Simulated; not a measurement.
Values are calculated unless marked as measured or tabulated.
These are the eigenvalues of the occupied orbitals of an atom or ion with whole-number occupations (eV). Code: a radial shooting solver on a logarithmic mesh with Libxc functionals. Model: non-relativistic Kohn-Sham, LDA (Slater exchange, Perdew-Wang correlation), spin-unpolarised, spherical densities, point nucleus.

| orbital | eigenvalue |
|---|---|
| 1s | -119434.8 |
| 2s | -21107.42 |
| 2p | -20486.02 |
| 3s | -5497.869 |
| 3p | -5187.123 |
| 3d | -4604.562 |
| 4s | -1477.987 |
| 4p | -1330.125 |
| 4d | -1052.693 |
| 4f | -664.5084 |
| 5s | -358.3980 |
| 5p | -297.8442 |
| 5d | -189.9719 |
| 6s | -81.6254 |
| 6p | -63.7908 |
| 5f | -61.2652 |

Which element is it, and in what charge state? The configuration may be excited.

Answer. Z = 100, fermium, charge +4: Fm4+ in [Rn] 5f10. The list shows which subshells hold electrons but not how many an open one holds; the 1s level, -4389.1 hartree, gives Z - s = 93.7 by -(Z - s)^2/2, which with screening narrows Z to a few neighbours, and the depths of the outer levels then fix element, charge and occupations together.

Time and hardware: the run behind this took 0.15 s of wall time on one thread (processor not recorded).
